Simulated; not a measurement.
Results of a calculation; reference values are marked as such.
All-electron atom: Bk2+ in [Rn] 5f9.

Level of theory: non-relativistic Kohn-Sham, LDA (Slater exchange, Perdew-Wang correlation), spin-unpolarised, spherical densities, point nucleus; relativity is left out, which matters for an element this heavy (a radial shooting solver on a logarithmic mesh with Libxc functionals).

Energy parts (eV):
| part | energy |
|---|---|
| total | -791669.19 |
| kinetic | 791461.77 |
| electron-nucleus | -1877647.69 |
| Hartree | 307143.76 |
| exchange-correlation | -12627.03 |

Orbitals (lengths in bohr, moments of r in powers of bohr):
| orbital | occ. | eigenvalue (eV) | <r^2> |
|---|---|---|---|
| 1s | 2 | -112080.4 | 0.0003246 |
| 2s | 2 | -19659.48 | 0.004964 |
| 2p | 6 | -19060.32 | 0.003638 |
| 3s | 2 | -5046.600 | 0.02967 |
| 3p | 6 | -4749.028 | 0.02698 |
| 3d | 10 | -4191.233 | 0.02030 |
| 4s | 2 | -1313.138 | 0.1310 |
| 4p | 6 | -1173.098 | 0.1307 |
| 4d | 10 | -910.7389 | 0.1279 |
| 4f | 14 | -544.7624 | 0.1164 |
| 5s | 2 | -293.9289 | 0.5379 |
| 5p | 6 | -237.7848 | 0.5818 |
| 5d | 10 | -138.5595 | 0.7107 |
| 6s | 2 | -50.0437 | 2.785 |
| 6p | 6 | -34.7987 | 3.568 |
| 5f | 9 | -24.0049 | 1.514 |
| 6d | 0 | -14.0416 | 7.672 |
| 7s | 0 | -12.5047 | 16.11 |

The highest occupied level is 5f at -24.005 eV. The electron density at the nucleus is 6.591e+05 e/bohr^3. Virial ratio -V/T = 2.00026. For comparison, the ionisation energy in NIST's Atomic Spectra Database is 21.6 eV (semi-empirical). In exact Kohn-Sham theory the highest level is minus the ionisation energy, but local and semilocal functionals leave it too shallow, through self-interaction and a potential that decays too fast; potentials with the right tail come closer. Summed over all electrons, <r^2> = 56.68 bohr^2, which gives a Langevin (diamagnetic) susceptibility term of -44.9 x 10^-6 cm^3/mol. The density falls to 0.001 e/bohr^3 at r = 3.63 bohr.

Beside tabulated values, note that spin-unpolarised runs miss the spin-polarisation part of the exchange energy of open shells.

Cost: the run behind this took 0.17 s of wall time on one thread (processor not recorded).
